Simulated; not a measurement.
CH7NO2Zr, SMILES `[CH3][Zr]([NH2])([OH])[OH]`. Total charge 0; spin multiplicity 1. Zr: def2 effective core potential.

```xyz
12

C    -0.752   -0.262   -1.610
Zr    0.420    0.018    0.278
N    -0.957    0.442    1.717
O     1.228   -1.696    0.629
O     1.528    1.560   -0.043
H    -1.310    0.643   -1.874
H    -0.090   -0.500   -2.452
H    -1.474   -1.080   -1.516
H    -1.263    1.367    1.987
H    -1.408   -0.234    2.320
H     1.830   -2.422    0.756
H     2.249    2.165   -0.192
```

Problem. List the harmonic frequencies (cm⁻¹, unscaled) at PBE0-D4/def2-TZVP. (An estimate is asked.)

Solution. The program gave: 110, 131, 145, 151, 152, 153, 198, 246, 265, 288, 318, 451, 484, 501, 520, 528, 645, 702, 716, 1167, 1423, 1424, 1541, 3014, 3095, 3105, 3561, 3654, 4007, 4010.

Problem. Is this a minimum?

Solution. Yes, all 30 modes are real.

Problem. Give the ideal-gas thermochemistry at 298.15 K and 1 bar (rigid rotor, harmonic oscillator; point group Cs, symmetry number 1).

Solution. Zero-point energy 219.5 kJ/mol; H(298) − E = 250.1 kJ/mol; entropy 410.2 J/(mol·K), of which translation 171.9, rotation 114.3, vibration 124.0; G(298) − E = 127.8 kJ/mol.

Problem. And at 400, 500, 600, 800 and 1000 K?

Solution. 
```tsv
T (K)	H − E (kJ/mol)	S (J/mol/K)	G − E (kJ/mol)
400	267.0	458.8	83.4
500	285.0	499.0	35.5
600	304.1	533.8	-16.2
800	344.6	592.0	-129.0
1000	387.7	640.0	-252.3
```

Wall times of runs on this molecule (12 atoms): PBE0-D4/def2-TZVP relaxation, 21 s; PBE0-D4/def2-TZVP vibrational analysis, 92 s. They ran on one NVIDIA H100 GPU, with 2 threads of AMD EPYC 7R13. The hosts and some GPUs were shared, so the times are rough. The program was a development build.
